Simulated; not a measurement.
A nudged elastic band was laid between two geometries of BClFH + H2S (7 atoms, charge 0, multiplicity 1).

Theory: RKS r2SCAN-D4/def2-SVP.

```json
{
  "movable images": "7",
  "climbing image": "yes",
  "spring": "5.0 eV/Å²",
  "optimiser": "quadratic models (default)",
  "start path": "through a guess of the saddle point",
  "force threshold": "0.03 eV/Å",
  "iteration limit": "60",
  "end points": "relaxed"
}
```

Image 0:

```xyz
7
Properties=species:S:1:pos:R:3
B 0.074 0.297 -0.052
H 0.370 0.769 1.010
F 1.001 0.011 -0.951
Cl -1.618 0.320 -0.594
S 0.067 -2.294 1.076
H -0.427 -2.777 -0.086
H -1.173 -2.077 1.565
```

Image 8:

```xyz
7
Properties=species:S:1:pos:R:3
B 0.062 -0.716 -0.596
H -0.471 0.462 2.322
F 1.099 0.099 -0.538
Cl -1.493 -0.061 -1.100
S 0.322 -2.448 -0.164
H -0.957 -2.825 -0.371
H -0.267 -0.263 2.414
```

What changes between the two ends?

Bonds broken: B1–H2, S5–H7. Bonds formed: B1–S5, H2–H7. BClFH + H2S becomes BClFHS + H2.

Give the energies along the band, and the barrier.

The forces met the threshold. The highest image is number 5 of 0 to 8, 0.99 eV above the first end and 1.37 eV above the last; the last end lies 0.38 eV below the first. A vibrational analysis at the climbing image gives one clearly imaginary mode, 873i cm⁻¹: a first-order saddle point. The orbitals stay closed-shell, which can raise the energy where a bond breaks towards radicals; this wasn't checked here.

| image | path coordinate (Å) | energy (eV) | B1–H2 (Å) | S5–H7 (Å) | B1–S5 (Å) |
| --- | --- | --- | --- | --- | --- |
| 0 | 0.00 | 0.00 | 1.20 | 1.35 | 2.83 |
| 1 | 0.67 | 0.01 | 1.20 | 1.35 | 2.86 |
| 2 | 1.34 | 0.02 | 1.20 | 1.35 | 2.89 |
| 3 | 2.01 | 0.06 | 1.20 | 1.35 | 2.78 |
| 4 | 2.68 | 0.33 | 1.21 | 1.36 | 2.55 |
| 5 | 3.36 | 0.99 | 1.33 | 1.66 | 2.06 |
| 6 | 4.10 | 0.10 | 2.01 | 2.31 | 1.84 |
| 7 | 4.84 | -0.33 | 2.65 | 2.87 | 1.81 |
| 8 | 5.58 | -0.38 | 3.19 | 3.43 | 1.80 |

What is the geometry of the highest image?


```xyz
7
Properties=species:S:1:pos:R:3
B -0.059 -0.274 0.041
H -0.335 0.050 1.305
F 1.109 0.292 -0.300
Cl -1.538 0.081 -0.911
S 0.263 -2.290 0.315
H -1.046 -2.614 0.229
H -0.101 -0.996 1.290
```

What are the harmonic wavenumbers there?

873i, 198, 271, 328, 395, 658, 730, 765, 916, 1197, 1226, 1267, 1676, 2084, 2704 cm⁻¹.

The run took 9.8 min on 2 threads of Arm Neoverse V2, with other jobs on the host, peak memory 0.15 GiB.
